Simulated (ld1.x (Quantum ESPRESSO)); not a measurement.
# Configuration tests for K (PAW)

ld1.x (Quantum ESPRESSO) 7.5 input, shortened:

```
&input
   title='K', zed=19., rel=1, dft='PBE', iswitch=3,
   config='[Ar] 3d-2 4s0.75 4p0.25'
 /
 &inputp
   pseudotype=3, lpaw=.true., tm=.true., lloc=-1, rcloc=2.05,
   nlcc=.true., rcore=1.50,
   which_augfun='BG', rmatch_augfun=2.00
 /
6
3S  1  0   2.00   0.00  1.90  2.00  0.0
4S  2  0   0.75   0.00  1.90  2.00  0.0
3P  2  1   6.00   0.00  2.50  2.80  0.0
4P  3  1   0.25   0.00  2.50  2.80  0.0
3D  3  2  -2.00   0.05  2.25  2.85  0.0
3D  3  2  -2.00   1.20  2.25  2.85  0.0
 &test
   configts(1)='3s2 3p6 4s0.75 4p0.25'
 /
```

Energies are relative to the spin-unpolarised reference configuration 3s2 3p6 4s0.75 4p0.25; without spin polarisation the order of configurations can differ from experiment. Not all tests gave a result: test run stopped at test 4 of 6 (negative rho). The frozen-core shift is the all-electron ΔE with the core orbitals held at their reference shape minus the fully relaxed ΔE.

Its overlap operator is not positive definite in a basis up to 400 Ry (lowest eigenvalue p -1.91), so the file is unfit for use: the generalised eigenproblem breaks down once the basis is large enough, and its test numbers describe a broken file.

```json
{"valence configuration": "3s2 3p6 4s1 4p0", "charge": "0", "ΔE all-electron (eV)": "-0.381", "error AE − PS (meV)": "+0.7", "frozen-core shift (meV)": "0.0"}
{"valence configuration": "3s2 3p6 4s0 4p0", "charge": "+1", "ΔE all-electron (eV)": "3.934", "error AE − PS (meV)": "+4.2", "frozen-core shift (meV)": "+0.1"}
{"valence configuration": "3s2 3p6 4s0.5 4p0", "charge": "+0.5", "ΔE all-electron (eV)": "1.261", "error AE − PS (meV)": "+1.5", "frozen-core shift (meV)": "0.0"}
```

Levels in the configuration 3s2 3p6 4s0.5 4p0:

```csv
level,all-electron (eV),pseudo (eV)
3s,-38.163,-38.165
3p,-21.622,-21.684
4s,-4.283,-4.281
```

The ghost test of this file was not conclusive.

The calculation behind this needed 2.3 s (wall time) on one thread (processor not recorded).
